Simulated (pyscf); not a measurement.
Single points on ωB97X-D3(BJ)/def2-SVP structures (PySCF, gas phase). Correlated levels are frozen-core, on RHF or UHF. ΔMP2 is the change of the MP2 total energy from the triple- to the quadruple-zeta basis.

Task: Estimate the classical barrier height and the reaction energy of H₃Si–O–GaH–Cl → Cl–Ga [singlet] + HO–SiH₃ at CCSD/def2-TZVPP. The step runs on the singlet surface, breaks Ga–O, Ga–H and forms H–O; take the reactant's lowest structure found as zero (it keeps one soft imaginary mode, 29i cm⁻¹, so it is not a strict minimum).

Result: ΔE‡ = 2.68 eV, ΔE = +0.81 eV. CCSD(T)/def2-TZVPP + ΔMP2(QZVPP) gives 2.48 eV and +0.76 eV. Zero-point energy shifts the barrier by -0.09 eV. It is a 1,1-elimination, with an imaginary mode of 1526i cm⁻¹. On the product side the descent ends in a bound adduct (not fully relaxed), 0.36 eV under the separated species and 2.12 eV under the saddle at ωB97X-D3(BJ)/def2-TZVP. At ωB97X-D3(BJ)/def2-TZVP the barrier from the zero used here is 2.63 eV. This is the saddle that the search found; another between the same sides may lie lower. The CCSD(T) − MP2 part came from the unnamed code, without density fitting, on the same reference. The frozen core leaves the outer d or s,p core shells of the metals and heavy elements correlated in the MP2 and CC values, and def2-TZVPP describes them poorly, which can shift differences by a few kcal/mol. Elements up to Kr have no core potential and no relativistic terms here.
